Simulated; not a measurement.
Consider the cleavage of the Si–Si bond: `F[SiH]([SiH3])[SiH3]` + `CN[SiH2]Cl` → `CN([SiH3])[SiH2]Cl` + `F[SiH2][SiH3]`.

Program: an electronic-structure code. Geometries: PBE0-D4/def2-TZVP. ΔE: electronic, gas phase. CCSD(T)/CBS adds triple-zeta CCSD(T) − MP2 to the extrapolated MP2 energy (def2 sets, frozen cores). DFT in def2-TZVPP. HSE06 is defined as in plane-wave codes. Each species was taken in one conformer, which may not be the lowest.

| level | ΔE (kcal/mol) |
| --- | --- |
| BLYP-D4 | -10.8 |
| HSE06-D4 | -8.7 |
| CAM-B3LYP-D4 | -12.6 |
| PBE-QIDH | -11.7 |
| BHLYP | -12.5 |
| CCSD(T)/def2-SVP | -12.6 |
| CCSD/def2-TZVPP | -13.2 |
| SCS-MP2/def2-QZVPP | -15.3 |

Task: What does CCSD(T)/CBS give? (Best estimate.)

Result: Computed: -12.7 kcal/mol. The listed levels differ from it by 1.9, 4.0, 0.1, 1.0, 0.2, 0.1, -0.5, -2.6 kcal/mol.

Largest T1 diagnostic among the species: 0.013.

From r2SCAN to r2SCAN0 (25 % exact exchange), in def2-TZVPP and without D4, ΔE moves by −0.7 kcal/mol. Leaving LDA and LC-ωPBE aside and taking each functional with its dispersion term where it has one, the values, not all of them listed here, spread over 6.2 kcal/mol, from BHLYP-D4 to PBE-D4. LDA lies −1.7 kcal/mol from PBE without D4.

CCSD(T)/CBS has its own doubt, a few kJ/mol and more with outer-core shells, so smaller differences from it don't rank the levels.

Wall times of runs on species here (8 to 13 atoms): BLYP-D4/def2-TZVPP single point (4 runs), 1.1 to 2.6 s each; PBE0-D4/def2-TZVP vibrational analysis (4 runs), 40 s to 2.5 min each. They ran on 2 to 4 threads of AMD EPYC 9R45 or Arm Neoverse V2 (where recorded). Some hosts were shared, so the times are rough. The program was a development build.
